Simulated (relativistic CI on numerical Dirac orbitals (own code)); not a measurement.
**Es71+: sensitivity of the levels to the model**

Base calculation: Dirac-Coulomb-Breit CI, KLI orbitals optimised for each configuration, a model potential for QED, unscaled Slater integrals.

Configuration list (outside the closed core [Ne]): 3s²3p⁶3d¹⁰, 3s²3p⁶3d⁹4s, 3s²3p⁶3d⁹4p, 3s²3p⁶3d⁹4d, 3s²3p⁵3d¹⁰4s, 3s²3p⁶3d⁹4f, 3s²3p⁶3d⁸4s², 3s²3p⁵3d¹⁰4p, 3s²3p⁶3d⁸4s4p, 3s²3p⁵3d¹⁰4d, 3s²3p⁶3d⁹5s, 3s²3p⁶3d⁸4s4d, 3s²3p⁶3d⁸4p², 3s²3p⁵3d¹⁰4f, 3s3p⁶3d¹⁰4s, 3s²3p⁵3d⁹4s², 3s²3p⁶3d⁹5p, 3s²3p⁶3d⁸4p4d, 3s²3p⁶3d⁹5d, 3s²3p⁵3d⁹4s4p, 3s²3p⁶3d⁹5f, 3s3p⁶3d¹⁰4p, 3s²3p⁶3d⁹5g, 3s²3p⁶3d⁸4d², 3s²3p⁵3d⁹4s4d, 3s²3p⁵3d⁹4p², 3s²3p⁴3d¹⁰4s², 3s3p⁶3d¹⁰4d, 3s3p⁶3d⁹4s², 3s²3p⁶3d⁹6s, 3s²3p⁵3d¹⁰5s, 3s²3p⁵3d⁹4p4d, 3s²3p⁶3d⁹6p, 3s3p⁶3d¹⁰4f, 3s²3p⁵3d¹⁰5p, 3s²3p⁶3d⁹6d. Levels of other configurations are missing.

Variants: (1) configuration mixing switched off. Shifts of the energy above 3s²3p⁶3d¹⁰ ¹S0, in eV, for the lowest level and the first level of each name with at least 55 % of one term (blank where a level changes its place among those of its configuration and J or its character, or is not in the variant):

| Level | Base | Δ(1) |
| --- | --- | --- |
| 3s²3p⁶3d¹⁰ ¹S0 | 0.00 | 0.00 |
| 3s²3p⁶3d⁹4s ³D3 | 3152.30 | -1.07 |
| 3s²3p⁶3d⁹4s ¹D2 | 3155.40 | -1.04 |
| 3s²3p⁶3d⁹4s ³D1 | 3419.63 | -1.18 |
| 3s²3p⁶3d⁹4s ³D2 | 3421.33 | -1.27 |
| 3s²3p⁶3d⁹4p ³F°2 | 3584.84 | -1.34 |
| 3s²3p⁶3d⁹4p ³F°4 | 3807.24 | -1.28 |
| 3s²3p⁶3d⁹4p ¹P°1 | 3811.23 | +0.35 |
| 3s²3p⁶3d⁹4p ³D°3 | 3815.17 | -1.45 |
| 3s²3p⁵3d¹⁰4s ³P°2 | 3996.44 | -2.71 |
| 3s²3p⁵3d¹⁰4s ¹P°1 | 4001.94 | -2.56 |
| 3s²3p⁶3d⁹4p ³P°0 | 4070.33 | -1.09 |
| 3s²3p⁶3d⁹4d ¹P1 | 4131.96 | -0.45 |
| 3s²3p⁶3d⁹4d ³G5 | 4134.61 | -1.45 |

At this charge energies of transitions that change n are usually good to better than 1 %, and those within a shell (Δn = 0) to a few per cent.

Ionisation energy from the two ground configurations alone: base 8958.93 eV. The NIST ASD value (theoretical) is 8960 eV.

LS names give the leading component of a level, which can be under half, so a name can repeat, a term be missing and a line seem to break the LS rules.

Of two timed runs behind this, the shorter needed 3 s of wall time and the longer 3.1 s, on one thread (processor not recorded).
